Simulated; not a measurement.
Harmonic frequencies (cm⁻¹) at PBE0-D4/def2-TZVP from the program: 39, 49, 132, 231, 251, 503, 516, 579, 655, 740, 757, 869, 874, 884, 926, 949, 954, 2250, 2256, 2271, 2274.

Each molecule was computed in one conformer, which needn't be the lowest.

Task: Which molecule is it?
A. `F[SiH2]S[SiH2]F`
B. `[SiH3]C#C[SiH2]Cl`
C. `F[SiH2][SiH](F)S`
D. `O[SiH](F)[SiH2]F`

Result: A.

Wall times of runs on species here: PBE0-D4/def2-TZVP vibrational analysis (4 runs), 76 s to 5.9 min each. They ran on 2 to 4 threads of Arm Neoverse V1 or Arm Neoverse V2 (where recorded). Some shared hosts; development build.
